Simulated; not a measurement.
Reactions of C3H10BN, SMILES `CCBNC`.

Computed with an electronic-structure code on PBE0-D4/def2-TZVP structures; ΔE is electronic, products minus reactants. CCSD(T)/CBS is the MP2 limit (def2-TZVPP, def2-QZVPP) plus CCSD(T) − MP2 in def2-TZVPP, frozen cores. This one scheme is used for every species. Functionals use def2-TZVPP. For Br outer-core shells are correlated without core-valence functions, which leaves a few kJ/mol of doubt a bond. Scalar relativity is left out up to krypton. One conformer a species, not always the lowest.

```json
{"reaction": "`CCBNC` + `NCN` → `CNCN` + `CBNC`", "CCSD(T)/CBS(def2) (eV)": "?"}
{"reaction": "`CCBNC` + `[AlH3]` → `CC[BH][AlH2]` + CH₃NH₂", "CCSD(T)/CBS(def2) (eV)": "?"}
{"reaction": "`CCBNC` + H₂O → `CNBO` + ethane", "CCSD(T)/CBS(def2) (eV)": "-1.15"}
{"reaction": "`CCBNC` + `N#CO` → `CCOC#N` + `BNC`", "CCSD(T)/CBS(def2) (eV)": "0.60"}
{"reaction": "`CCBNC` + HBr → `CNBCBr` + CH₄", "CCSD(T)/CBS(def2) (eV)": "-0.02"}
{"reaction": "`CCBNC` + `BC` → `BCBCC` + CH₃NH₂", "CCSD(T)/CBS(def2) (eV)": "1.37"}
{"reaction": "`CCBNC` + `F[Si](F)(F)[AlH2]` → `CC[BH][AlH2]` + `CN[Si](F)(F)F`", "CCSD(T)/CBS(def2) (eV)": "1.04"}
```

**Question.** Fill in the missing values. (Best estimate.)

**Answer.** Computed: `CCBNC` + `NCN` → `CNCN` + `CBNC`: +0.21 eV; `CCBNC` + `[AlH3]` → `CC[BH][AlH2]` + CH₃NH₂: +1.89 eV.

Largest T1 diagnostic: 0.014, for `N#CO`.

Wall times of runs on species here (2 to 15 atoms): PBE0-D4/def2-TZVPP single point (20 runs), 0.2 to 4.1 s each; PBE0-D4/def2-TZVP vibrational analysis (17 runs), 0.8 s to 3.8 min each. They ran on 2 to 4 threads of various AMD EPYC and Arm Neoverse processors (where recorded). Some hosts were shared, so the times are rough. The program was a development build.
